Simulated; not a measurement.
Trend from Sc to Lr: ionisation energy by Delta-SCF between NIST ground configurations, and size. Calculated with a radial shooting solver on a logarithmic mesh with Libxc functionals: scalar-relativistic Kohn-Sham, r2SCAN, spin-unpolarised, spherical densities, finite nucleus; meta-GGA in the generalised Kohn-Sham scheme; Fermi nuclear charge, rms radius of each element as measured or else 0.836 A^(1/3) + 0.57 fm.

Sc: configuration [Ar] 3d1 4s2; configuration of the ion [Ar] 3d1 4s1; IE (eV) 6.951; NIST (eV) 6.561; kind exp.; -e(HOMO) (eV) 3.002 (3d); outermost 4s; <r> outermost (bohr) 3.76
Lu: configuration [Xe] 4f14 5d1 6s2; configuration of the ion [Xe] 4f14 6s2; IE (eV) 5.089; NIST (eV) 5.426; kind exp.; -e(HOMO) (eV) 1.589 (5d); outermost 6s; <r> outermost (bohr) 3.69
Lr: configuration [Rn] 5f14 7s2 7p1; configuration of the ion [Rn] 5f14 7s2; IE (eV) 3.764; NIST (eV) 4.96; kind exp.; -e(HOMO) (eV) 1.891 (7p); outermost 7p; <r> outermost (bohr) 5.08

Reference values: NIST Atomic Spectra Database (exp. = measured, semi-emp. = semi-empirical, theory = theoretical value adopted there). Spin polarisation and multiplet splitting are left out, so open shells lie too high by an amount that depends on their filling. Spin-orbit splitting is averaged out at the scalar-relativistic level.

Beside tabulated values, note that spin-unpolarised runs miss the spin-polarisation part of the exchange energy of open shells, and scalar-relativistic runs lack spin-orbit coupling.

Run times: 6 timed runs behind this needed 0.11 to 0.23 s of wall time each (median 0.19 s), on one thread (processor not recorded).
